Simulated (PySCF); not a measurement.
Choosing a molecule for a target property.

Each SMILES stands for a single optimised conformer of the isolated species, non-relativistic unless stated; the electronic structure was computed with PySCF and density fitting.

The conformers computed, where there is a choice (atom-mapped SMILES and torsion angles):
- `[CH3:1][C:2]#[C:3][CH2:4][NH:5][Si@@H:6]([NH2:7])[F:8]`: C3–C4–N5–Si6 156°, C4–N5–Si6–N7 -171°, H–N7–Si6–N5 180°, H–N7–Si6–N5 42°
- `[F:1][C:2]([F:3])=[C:4]([F:5])[CH2:6][SiH2:7][N:8]([SiH3:9])[SiH3:10]`: C2–C4–C6–Si7 -103°, C4–C6–Si7–N8 45°, C6–Si7–N8–Si9 -113°
- `[CH3:1][Si@H:2]([SiH3:3])[Si@@H:4]([CH3:5])[SiH3:6]`: C1–Si2–Si4–C5 141°
- `[CH3:1][Si@H:2]([SiH3:3])[CH2:4][O:5][CH2:6][S:7][SiH3:8]`: C1–Si2–C4–O5 59°, Si2–C4–O5–C6 178°, C4–O5–C6–S7 -74°, O5–C6–S7–Si8 -61°
- `[CH3:1][Si@H:2]([SiH3:3])[SiH2:4][CH2:5][SiH3:6]`: C1–Si2–Si4–C5 -153°, Si2–Si4–C5–Si6 -61°
- `[CH3:1][C:2](=[O:3])[C@:4]1([F:5])[SiH2:6][Si@@H:7]([F:8])[SiH2:9]1`: C1–C2–C4–F5 0°

**Question.** Wanted: dipole moment below 1.2 D (PBE0/pcSseg-1) and HOMO–LUMO gap below 7.3 eV (PBE0/pcSseg-1), at GFN2-xTB geometries. Which candidate meets both?
A. `[SiH3][Si@H](C)[Si@H](C)[SiH3]`
B. `C[Si@H]([SiH3])[SiH2]C[SiH3]`
C. `CC(=O)[C@]1(F)[SiH2][Si@@H](F)[SiH2]1`
D. `C[Si@H]([SiH3])COCS[SiH3]`
E. `CC#CCN[Si@@H](N)F`
F. `FC(F)=C(F)C[SiH2]N([SiH3])[SiH3]`

**Answer.** A. Computed values:
| species | dipole moment | HOMO–LUMO gap |
| --- | --- | --- |
| [SiH3][Si@H](C)[Si@H](C)[SiH3] | 0.48 D | 6.94 eV |
| C[Si@H]([SiH3])[SiH2]C[SiH3] | 1.02 D | 7.35 eV |
| C[Si@H]([SiH3])COCS[SiH3] | 1.37 D | 7.17 eV |
| FC(F)=C(F)C[SiH2]N([SiH3])[SiH3] | 1.81 D | 6.73 eV |
| CC#CCN[Si@@H](N)F | 2.00 D | 8.07 eV |
| CC(=O)[C@]1(F)[SiH2][Si@@H](F)[SiH2]1 | 2.15 D | 6.55 eV |

Cost: 6 timed runs behind this (PBE0/pcSseg-1 NMR shielding; inputs of 17 to 22 atoms) needed 39 s to 2.2 min of wall time each (median 75 s), on one thread of Arm Neoverse N1 or Arm Neoverse V1. The hosts were shared with other jobs, which can slow a run.
